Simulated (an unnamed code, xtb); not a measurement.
Stretching the Sn1–H2 bond in H3NSn (SMILES [NH2][SnH]) (multiplicity 1 held, fragments rigid). Energies count from the point at 1.789 Å.
Geometry at that point (charge 0, multiplicity 1):
```xyz
5

Sn    -0.11928     0.17665     0.24402
H     -0.57265     1.36858    -1.01025
N      0.67638    -1.05570    -1.15735
H      0.70028    -0.86642    -2.14802
H      1.10168    -1.94472    -0.94111
```

R- and RO- levels are restricted; in cc, def2 and unpolarised 6-31G sets they are followed outwards from rest. Unrestricted levels (U-) break spin symmetry where that is lower. Active spaces are followed from a long bond inwards. Levels need not reach the same state.

Correlated levels freeze the cores. Filled d and f shells under p-block atoms count as core.

The values were computed with the unnamed code (Gaussian orbitals); xtb for the GFN methods.  In def2 rows elements past Kr take small-core potentials, without spin–orbit coupling. The GFN methods have no spin term and hold the electronic entropy of 300 K.

```tsv
level	energy at R = 5.724 Å (kJ/mol)
GFN2-xTB	366.7
R-HF/def2-SVP	560.7
R-MP2/def2-SVP	372.9
U-MP2/def2-SVP	247.1
U-CCSD/def2-SVP	260.4
R-CCSDT/def2-SVP	263.5
CASSCF(2,2)/def2-SVP	(withheld)
SC-NEVPT2 on CASSCF(2,2)/def2-SVP	250.2
FIC-MRCISD+Q on CASSCF(2,2)/def2-SVP	262.1
```

### Question
Some entries are withheld; supply them.

### Answer

- CASSCF(2,2)/def2-SVP, energy at R = 5.724 Å (kJ/mol): 242.0

Doubts at one or more of the structures used: a restricted determinant that unrestricted orbitals would lower (R-HF/def2-SVP, R-MP2/def2-SVP, R-CCSDT/def2-SVP); a spin-contaminated determinant (U-MP2/def2-SVP, U-CCSD/def2-SVP); other coupled-cluster roots lie near (R-CCSDT/def2-SVP); T1 above 0.05 (R-CCSDT/def2-SVP).

The unnamed code is a quantum-chemistry and plane-wave program.
